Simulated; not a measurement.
Consider the hydrogenolysis of the Si–C bond: `B[SiH](C)Cl` + H₂ → `B[SiH2]Cl` + CH₄.

Gas-phase electronic energies from the program, PBE0-D4/def2-TZVP geometries. CBS: MP2 limit from def2 TZ/QZ plus the TZ coupled-cluster correction, frozen cores. This one scheme is used for every species. DFT in def2-TZVPP.

CCSD(T)/CBS gives -0.22 eV.

(1) Another level gave -0.26 eV. Which?
A. revPBE-D4/def2-TZVPP
B. ωB97M-V/def2-TZVPP
C. RPA@PBE/def2-TZVPP
D. BHLYP/def2-TZVPP

Largest T1 diagnostic among the species: 0.010.

## Answers

(1) C. RPA@PBE/def2-TZVPP -0.26, ωB97M-V -0.22, revPBE-D4 -0.14, BHLYP -0.38 eV.

Leaving LDA and LC-ωPBE aside and taking each functional with its dispersion term where it has one, the values, not all of them listed here, spread over 0.15 eV, from BHLYP-D4 to revPBE-D4. LDA lies +0.08 eV from PBE without D4. The D4 term adds +0.10 eV with B3LYP and +0.05 eV with PBE0; it sums over pairs of atoms, weighted by their polarisabilities, and B3LYP, whose exchange is more repulsive, gets the larger term.

B3LYP here is the variant with VWN-RPA as its local correlation; programs differ in this.

CCSD(T)/CBS has its own doubt, a few kJ/mol and more with outer-core shells, so smaller differences from it don't rank the levels.

Wall-clock times of runs on species here (2 to 10 atoms): revPBE-D4/def2-TZVPP single point (4 runs), 0.1 to 2.9 s each; PBE0-D4/def2-TZVP vibrational analysis (4 runs), 0.15 s to 2.7 min each. They ran on 2 threads of Arm Neoverse V2 (where recorded). Some hosts were shared with other jobs. The program was a development build.
